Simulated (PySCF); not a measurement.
Ionisation energy of Bh⁶¹⁺ by level of theory

Bh⁶¹⁺ [Kr] 4d10 (1S) → Bh⁶²⁺ [Kr] 4d9 (2D), as a difference of total energies. All numbers are calculated (PySCF 2.14, scalar relativity by spin-free X2C-1e, in an uncontracted even-tempered set (18 s from 9.8 bohr⁻², ratio 2.5; 14 p from 13 bohr⁻², ratio 2.5; 8 d from 13 bohr⁻², ratio 2.5; 4 f from 61 bohr⁻², ratio 2.7; 3 g from 91 bohr⁻², ratio 2.7)). The calculations carry no spin-orbit coupling.

```
method  ionisation energy (eV)
   UHF                  4266.7
  TPSS                  4265.7
 B3LYP                  4266.4
```

Breit and QED terms and the two-electron picture change are absent.

The reference lies between the lowest fine-structure levels, while these numbers refer to the centres of the terms.

For comparison: 4216 ± 12 eV (theoretical estimate listed by NIST; NIST Atomic Spectra Database, ionization energies).
